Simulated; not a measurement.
Nb+, 40 electrons, occupied as [Kr] 4d4. Calculated with a radial shooting solver on a logarithmic mesh with Libxc functionals: scalar-relativistic Kohn-Sham, BLYP, spin-unpolarised, spherical densities, point nucleus.

Local quantities along the radius. ELF = 1/(1 + alpha^2) is the electron localisation function; alpha = (tau - tau_W)/tau_unif compares the Pauli kinetic energy density with that of the uniform gas. tau is taken from the large components.

```
   r/bohr * ELF (the largest magnitude, 1, reaches the edge; | marks zero)
 0.001859 |                                                      *
  0.00246 |                                                      *
 0.003229 |                                                      *
 0.004273 |                                                      *
 0.005608 |                                                      *
 0.007421 |                                                      *
 0.009818 |                                                      *
  0.01289 |                                                      *
  0.01705 |                                                     *
  0.02238 |                                                    *
  0.02961 |                                              *
  0.03918 |                             *
  0.05143 |                *
  0.06805 |                     *
  0.08932 |                                   *
   0.1182 |                                          *
   0.1564 |                                 *
   0.2053 |               *
   0.2716 |                       *
   0.3565 |                                        *
   0.4717 |                                        *
   0.6241 |                    *
   0.8191 |           *
    1.084 |                                    *
    1.423 |                                       *
    1.882 |                        *
    2.491 |        *
    3.269 |  *
    4.325 |*
    5.677 *
    7.512 *
```

On this mesh the ELF has minima near r = 0.059, 0.24, 0.71 bohr, which separate the shells, and maxima near 0.12 (0.77), 0.41 (0.78), 1.2 (0.76).

Cost: the calculation behind this took 0.1 s on one thread (processor not recorded).
